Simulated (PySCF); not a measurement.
One of the candidates below gave these computed data.

All candidates are C5H10FN.

| technique | computed result |
| --- | --- |
| Triplet | lowest triplet excitation (Tamm–Dancoff): 4.23 eV [TDA PBE0/def2-SVPD] |
| Dipole | 0.47 D [PBE0/def2-SVPD] |
| Polarisability | 72.0 au [PBE0/def2-SVPD] |
| UV, first state | lowest singlet excitation: 6.07 eV (204 nm, f = 0.016) [TDDFT PBE0/def2-SVPD] |
| 13C NMR | chemical shifts (computed TMS as zero) by class: 161.4 (1 C), 121.3 (1 C), 44.0 (1 C), 18.2 (1 C), 13.5 (1 C) ppm [GIAO PBE0/pcSseg-1] |
| 1H NMR | chemical shifts (computed TMS as zero) by class: 3.64 (2 H), 2.12 (3 H), 1.91 (3 H), 0.35 (2 H) ppm [GIAO PBE0/pcSseg-1] |
| UV, strongest line | among the 6 lowest singlet transitions: S4 at 6.76 eV (183 nm, f = 0.187) [TDDFT PBE0/def2-SVPD] |
| NMR, other nuclei | isotropic shieldings of nuclei other than C and H, by class: 230 (1 N), 273 (1 F) ppm [GIAO PBE0/pcSseg-1] |
| Rotational structure | rotational constants A, B, C: 3.855, 1.874, 1.377 GHz [GFN2-xTB] |

The electronic properties come from PySCF, for the isolated species, density fitting. Levels stand in brackets. One conformer (not necessarily the lowest) at the GFN2-xTB geometry, without solvent, vibrations or thermal averaging. Each NMR value is the plain mean over a class of atoms that symmetry, rotation or inversion makes alike.

**Question.** Which candidate is it?
A. `C=NC(C)(C)CF`
B. `C[C@@H]1[C@H](N)C[C@H]1F`
C. `C/C(F)=C(\C)CN`

**Answer.** C. It is `C/C(F)=C(\C)CN`. Numbering: `[CH3:1]/[C:2]([F:3])=[C:4](\[CH3:5])[CH2:6][NH2:7]`. Its formula, C5H10FN, gives 1 degree of unsaturation: 0 rings and 1 π bond in the structure found. 5 carbons fall into 5 classes; from least to most shielded: vinylic C–F carbon [C2] (161.4 ppm), fully substituted alkene carbon [C4] (121.3 ppm), sp3 carbon bound to nitrogen [C6] (44.0 ppm), allylic carbon [C1] (18.2 ppm), allylic carbon [C5] (13.5 ppm). Hydrogen classes from least to most shielded: 2 H on an sp3 carbon bound to nitrogen, C6 (3.64 ppm, a mean of values up to 1.7 ppm apart in this geometry), 3 H on an allylic carbon, C1 (2.12 ppm), 3 H on an allylic carbon, C5 (1.91 ppm, a mean of values up to 1.7 ppm apart in this geometry), 2 H on a primary amine nitrogen, N7 (0.35 ppm, a mean of values up to 0.7 ppm apart in this geometry). The other shieldings belong to: 230 ppm, primary amine nitrogen [N7]; 273 ppm, vinyl fluorine [F3]. The optimised geometry has point group C1 and is an asymmetric top.

The others, at the same levels:
- `C[C@@H]1[C@H](N)C[C@H]1F` fails: its computed 13C shifts are 95.6 (1 C), 45.3 (1 C), 45.2 (1 C), 44.6 (1 C), 14.2 (1 C) ppm, 1H shifts are 4.76 (1 H), 3.32 (1 H), 2.78 (1 H), 2.56 (1 H), 1.78 (1 H), 1.15 (3 H), 0.60 (2 H) ppm and lowest triplet excitation (Tamm–Dancoff) is 5.87 eV (against 4.23 eV).
- `C=NC(C)(C)CF` fails: it has 4 carbon classes against 5; its computed 13C shifts are 154.1 (1 C), 91.4 (1 C), 64.1 (1 C), 23.5 (2 C) ppm, 1H shifts are 7.66 (1 H), 7.55 (1 H), 4.55 (2 H), 1.23 (6 H) ppm and lowest singlet excitation is 4.82 eV (257 nm, f = 0.002) (against 6.07 eV).

Each candidate is one conformer, not necessarily the lowest. Dipoles, sizes and rotational constants follow the conformer. The torsions of the flexible species, by atom-mapped SMILES:
- `[CH3:1]/[C:2]([F:3])=[C:4](\[CH3:5])[CH2:6][NH2:7]`: C2–C4–C6–N7 121°, H–N7–C6–C4 177°, H–N7–C6–C4 -64°
- `[CH3:1][C@@H:2]1[C@H:3]([NH2:4])[CH2:5][C@H:6]1[F:7]`: H–N4–C3–C2 -177°, H–N4–C3–C2 -57°
- `[CH2:1]=[N:2][C:3]([CH3:4])([CH3:5])[CH2:6][F:7]`: C1–N2–C3–C4 -139°, N2–C3–C6–F7 -68°

Wall times with 17 atoms in the input: PBE0/pcSseg-1 NMR shielding (3 runs), 36 to 63 s each; TDDFT PBE0/def2-SVPD (3 runs), 35 to 99 s each. They ran on one thread of AMD EPYC or Arm Neoverse V2 (where recorded). This isn't a like-for-like benchmark. Some hosts were shared, so the times are rough.
